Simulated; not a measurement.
Reaction (β-hydride elimination): `C[O][Zn][O]C` → `C[O][ZnH]` + `C=O`

Computed with an electronic-structure code on PBE0-D4/def2-TZVP structures; ΔE is electronic, products minus reactants. CCSD(T)/CBS adds triple-zeta CCSD(T) − MP2 to the extrapolated MP2 energy (def2 sets, frozen cores). This one scheme is used for every species. Functionals use def2-TZVPP. Scalar relativity is left out up to krypton. Each species was taken in one conformer, which may not be the lowest.

Question: Is it downhill or uphill in electronic energy at CCSD(T)/CBS, and by how much? (Best estimate.)

Answer: Computed: Uphill: ΔE = +1.31 eV.

Question: What do these levels give: LDA (SPW92), r2SCANh-D4, BHLYP-D4, CAM-B3LYP-D4, PBE, r2SCAN0, LC-ωPBE, HF/def2-SVP, HF/def2-TZVPP, CCSD/def2-TZVPP, CCSD(T)/def2-TZVPP, MP2/CBS(def2)? (Best estimate.)

Answer: the program gave: LDA (SPW92) 1.57, r2SCANh-D4 1.32, BHLYP-D4 1.27, CAM-B3LYP-D4 1.25, PBE 1.16, r2SCAN0 1.35, LC-ωPBE 1.33, HF/def2-SVP 1.07, HF/def2-TZVPP 1.01, CCSD/def2-TZVPP 1.22, CCSD(T)/def2-TZVPP 1.21, MP2/CBS(def2) 1.42 eV.

Largest T1 diagnostic among the species: 0.017.

At CCSD(T), def2-SVP lies −0.22 eV from the extrapolated value and def2-TZVPP −0.10 eV. From r2SCAN to r2SCAN0 (25 % exact exchange), in def2-TZVPP and without D4, ΔE moves by +0.06 eV. In def2-TZVPP, CCSD(T) changes the Hartree–Fock value by +0.20 eV (the triples alone add −0.00 eV) and MP2 by +0.30 eV.

Wall times of runs on species here (4 to 11 atoms): CCSD(T)/def2-SVP single point, 0.3 s on 2 threads; PBE0-D4/def2-TZVP vibrational analysis (3 runs), 4 s to 3 min each on 2 to 4 threads. They ran on AMD EPYC 7R13 or Arm Neoverse V2 (where recorded). Some hosts were shared with other jobs. The program was a development build.
